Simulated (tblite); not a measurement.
C₅H₅BS.
Cartesian coordinates in Å at the GFN2-xTB level; atoms count from 1:
```xyz
12
C5H5BS angstrom
S      3.1142    1.1544   -0.1474
C      2.0850   -0.1249   -0.1223
C      0.6818   -0.0199   -0.0408
C     -0.1552   -1.0999   -0.0212
C     -1.5506   -0.6915    0.0669
C     -1.6785    0.6501    0.1078
B     -0.2446    1.2755    0.0443
H      2.5183   -1.1220   -0.1721
H      0.1469   -2.1351   -0.0642
H     -2.3523   -1.4136    0.0935
H     -2.6390    1.1341    0.1734
H      0.0752    2.3921    0.0564
```

All values are computed: GFN2-xTB (tblite) harmonic vibrations without scaling, gas phase. Against measured fundamentals such values can be off by several per cent, at times by over 20. Modes of hydrogen on boron can be 10 to 20 % off. One conformer, not necessarily the lowest.

Harmonic wavenumbers (cm⁻¹): 67.4, 117.2, 152.3, 285.7, 386.0, 398.3, 579.4, 639.8, 705.1, 766.2, 779.7, 783.2, 859.8, 870.1, 909.0, 996.2, 1010.1, 1060.8, 1107.7, 1179.9, 1260.9, 1297.1, 1341.3, 1431.1, 1562.5, 2730.1, 2955.8, 3081.3, 3089.9, 3112.0.

A = 7249, B = 1259, C = 1073 MHz; mass 108.021 u (most abundant isotopes); point group Cs, symmetry number 1.

**Question.** What is the zero-point energy?

**Answer.** ½Σν̃ = 17758 cm⁻¹ = 50.77 kcal/mol.

**Question.** What is S at 273.15 K and 1 bar for an ideal gas of classical rigid rotors and harmonic oscillators?

**Answer.** Translation 39.54, rotation 27.63, vibration 14.69: S = 81.9 cal/(mol K).

**Question.** And Cp and H(273.15 K) − H(0)?

**Answer.** Cp = 25.24 cal/(mol K), of which vibrations give 17.29 (their classical limit is 30 R = 59.6); H(273.15 K) − H(0) = 4.39 kcal/mol without the zero-point energy, 2.21 from vibrations.

**Question.** Blend soft modes into free rotors: weight 1/[1 + (100 cm⁻¹/ν̃)⁴] for the oscillator and the rest for a rotor with moment μB/(μ + B), μ = h/(8π²ν), B = 10⁻⁴⁴ kg m². What vibrational entropy results?

**Answer.** 13.81 cal/(mol K) in place of 14.69, which changes −T·S at 273.15 K by +0.24 kcal/mol.

**Question.** What must be added to the electronic energy to get the Gibbs energy at 273.15 K and 1 bar?

**Answer.** ZPE + [H(273.15 K) − H(0)] − T·S = 50.77 + 4.39 − 22.36 = 32.80 kcal/mol.

**Question.** How do the functions run with temperature in this model?

**Answer.** 
```csv
T (K),S (cal/(mol K)),Cp (cal/(mol K)),H − H(0) (kcal/mol),G − H(0) (kcal/mol),ln q(vib)
150,69.7,16.6,1.83,-8.62,1.52
250,79.7,23.5,3.82,-16.10,2.97
298.15,84.1,27.1,5.04,-20.05,3.69
400,93.1,34.0,8.16,-29.08,5.26
600,108.9,43.7,16.01,-49.32,8.42
900,128.3,52.0,30.48,-85.01,12.96
```

q(vib) and H(0) count from the zero-point level.

**Question.** Which modes carry the vibrational entropy at 273.15 K?

**Answer.** 67.4 cm⁻¹: 4.06; 117.2 cm⁻¹: 2.98; 152.3 cm⁻¹: 2.48; 285.7 cm⁻¹: 1.35; 386.0 cm⁻¹: 0.89; 398.3 cm⁻¹: 0.84 cal/(mol K); the other 24 give 2.10 together.

Hindered rotation and anharmonicity are outside this model. Other conformers, if any are populated, would add a mixing term that is left out.

Timing: the GFN2-xTB harmonic vibrations run behind this (12 atoms in its input) took 0.34 s of wall time on one thread of Arm Neoverse V1. The host was shared with other jobs.
